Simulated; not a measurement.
Results of a calculation; reference values are marked as such.
Species: the lawrencium ion Lr2+. Configuration: [Rn] 5f14 7s1. Code: a radial shooting solver on a logarithmic mesh with Libxc functionals. Model: scalar-relativistic Kohn-Sham, LDA (Slater exchange, Perdew-Wang correlation), spin-polarised, spherical densities, finite nucleus; open shells are filled with parallel spins first (spin-orbit coupling, left out, can overturn this in heavy ions); Fermi nuclear charge, rms radius 5.95 fm (estimated from 0.836 A^(1/3) + 0.57 fm).

Normalised radial functions P(r) = r R(r), r in bohr:

r            5f up
0.0007788   0.0000
0.001064    0.0000
0.001453    0.0000
0.001986    0.0000
0.002713    0.0000
0.003736    0.0000
0.005104    0.0000
0.006973    0.0001
0.009526    0.0002
0.01301     0.0007
0.01792     0.0023
0.02448     0.0065
0.03345     0.0177
0.04569     0.0451
0.06243     0.1052
0.08528     0.2179
0.1174      0.3904
0.1604      0.5535
0.2192      0.5636
0.2995      0.2660
0.4091     -0.3136
0.5589     -0.8792
0.7697     -1.0946
1.052      -0.9214
1.437      -0.5939
1.962      -0.3058
2.681      -0.1240
3.663      -0.0365
5.044      -0.0063
6.891      -0.0006
9.414      0.0000

5f up: eigenvalue -28.528 eV, 1 radial node at r = 0.350 bohr, <r> = 0.988 bohr, 90 % of the charge inside 1.57 bohr.

Run time: the run behind this needed 15 s on one thread (processor not recorded).
